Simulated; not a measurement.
Species: U3+. Configuration: [Rn] 5f3.

Method: Dirac Kohn-Sham, PW91, spin-unpolarised, spherical densities, point nucleus; open shells fill j = l - 1/2 first; computed with a radial shooting solver on a logarithmic mesh with Libxc functionals.

Energy parts (Ry):
total: -56167.7139
kinetic: 68938.1023
electron-nucleus: -144945.0879
Hartree: 20800.0966
exchange-correlation: -960.8249

Orbitals (lengths in bohr, moments of r in powers of bohr; r(max) is where P^2 peaks):
orbital  occ.  eigenvalue (Ry)       <r^4>    r(max)
1s1/2       2        -8515.980   1.953e-07  0.008110
2s1/2       2        -1591.700  0.00002652   0.04851
2p1/2       2        -1534.508  0.00001519   0.03463
2p3/2       4        -1252.953  0.00002871   0.04357
3s1/2       2        -402.9747   0.0009440    0.1369
3p1/2       2        -377.0661   0.0008016    0.1268
3p3/2       4        -312.1906    0.001275    0.1446
3d3/2       4        -271.3229   0.0008070    0.1112
3d5/2       6        -258.1696   0.0009216    0.1159
4s1/2       2        -103.8818     0.01918    0.3049
4p1/2       2        -92.22587     0.01956    0.3009
4p3/2       4        -75.31187     0.02984    0.3354
4d3/2       4        -56.79625     0.03137    0.3232
4d5/2       6        -53.68794     0.03525    0.3331
4f5/2       6        -29.35899     0.03777    0.2834
4f7/2       8        -28.54939     0.03998    0.2878
5s1/2       2        -24.33773      0.3484    0.6340
5p1/2       2        -19.82169      0.4202    0.6527
5p3/2       4        -15.82310      0.6475    0.7247
5d3/2       4         -9.23286       1.111    0.7840
5d5/2       6         -8.64101       1.266    0.8077
6s1/2       2         -5.15136       8.245     1.351
6p1/2       2         -3.84081       13.02     1.474
6p3/2       4         -3.16856       21.32     1.663
5f5/2       3         -1.90407       11.58     1.052
5f7/2       0         -1.84016       12.86     1.073
6d3/2       0         -1.67085       78.99     2.164
7s1/2       0         -1.61290       198.3     3.088
6d5/2       0         -1.61123       89.51     2.241
7p1/2       0         -1.28221       328.3     3.560
7p3/2       0         -1.15032       460.0     3.895

The highest occupied level is 5f5/2 at -25.906 eV. The density falls to 0.001 e/bohr^3 at r = 3.61 bohr. For comparison, the ionisation energy in NIST's Atomic Spectra Database is 37 eV (measured). In exact Kohn-Sham theory the highest level is minus the ionisation energy, but local and semilocal functionals leave it too shallow, through self-interaction and a potential that decays too fast; potentials with the right tail come closer.

Run on one thread of a shared host, so times are rough (Intel(R) Xeon(R) Platinum 8259CL CPU @ 2.50GHz): 0.33 s of CPU time, 0.33 s wall, 15 iterations on 2585 mesh points.

Beside tabulated values, note that spin-unpolarised runs miss the spin-polarisation part of the exchange energy of open shells.
